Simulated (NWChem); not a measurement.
|  | SMILES | formula | geometry optimised at |
|---|---|---|---|
| A | [OH][Sc]([CH3])[OH] | CH5O2Sc | PBE0/def2-SVP |
| B | [CH3][AlH][SH] | CH5AlS | B3LYP/6-31G* (spherical d) |
| C | [OH][Al]([F])[Br] | AlHOBrF | B3LYP/6-31G* (spherical d) |
| D | S[Se]Br | HSeSBr | PBE0/def2-SVP |

### Question
Rank by vertical ionisation energy (ΔSCF), lowest first, as NWChem gives it at B3LYP/def2-SVP. Flexible species stand in one conformer each, which need not be the lowest.

### Answer
A (8.63 eV), D (9.03 eV), B (9.93 eV), C (11.30 eV)
